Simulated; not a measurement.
Reactions of C3H5ClOSi, SMILES `C#C[SiH](Cl)OC`.

Gas-phase electronic energies from the program, PBE0-D4/def2-TZVP geometries. CCSD(T)/CBS adds triple-zeta CCSD(T) − MP2 to the extrapolated MP2 energy (def2 sets, frozen cores). This one scheme is used for every species. DFT in def2-TZVPP. Open shells (•) are unrestricted, without spin–orbit coupling. One conformer a species, not always the lowest.

| reaction | B2PLYP (kJ/mol) | ωB97M-V (kJ/mol) | HF/CBS(def2) (kJ/mol) | CCSD(T)/CBS(def2) (kJ/mol) |
| --- | --- | --- | --- | --- |
| `C#C[SiH](Cl)OC` → `C=C=C(Cl)O[SiH3]` | 226 | 224 | 251 | 236 |
| `C#C[SiH](Cl)OC` + silanol → `CO[SiH](Cl)O[SiH3]` + acetylene | -91 | -93 | -109 | -92 |
| `C#C[SiH](Cl)OC` + H–F → `C#C[SiH](F)OC` + HCl | -51 | -47 | -64 | -44 |
| `C#C[SiH](Cl)OC` + H₂S → `CO[SiH](S)Cl` + acetylene | -15 | -19 | -11 | -18 |
| `C#C[SiH](Cl)OC` → `C#COC` + `[SiH]Cl` | 414 | 413 | 417 | 431 |
| `C#C[SiH](Cl)OC` + CH₃OH → `C#C[SiH](OC)OC` + HCl | -4 | -4 | -9 | -4 |
| `C#C[SiH](Cl)OC` + `C#C[SiH](F)F` → `C#C[Si](F)(F)C#C` + `CO[SiH2]Cl` | 2 | 2 | 0 | 3 |
| `C#C[SiH](Cl)OC` → `C[O]`• + `C#C[SiH]Cl`• | 490 | 506 | 378 | 519 |
| `C#C[SiH](Cl)OC` + CH₃NH₂ → `CN[SiH](Cl)OC` + acetylene | -28 | -33 | -33 | -31 |
| `C#C[SiH](Cl)OC` + NH₃ → `CO[SiH](N)Cl` + acetylene | -25 | -28 | -33 | -24 |

Largest T1 diagnostic: 0.024, for `C#C[SiH]Cl`•.

Wall times of runs on species here: PBE0-D4/def2-TZVP vibrational analysis (19 runs), 1.2 s to 3.2 min each. They ran on 2 to 4 threads of various AMD EPYC and Arm Neoverse processors (where recorded), plus one NVIDIA H100 GPU for one of the runs. Some shared hosts and GPUs; development build.
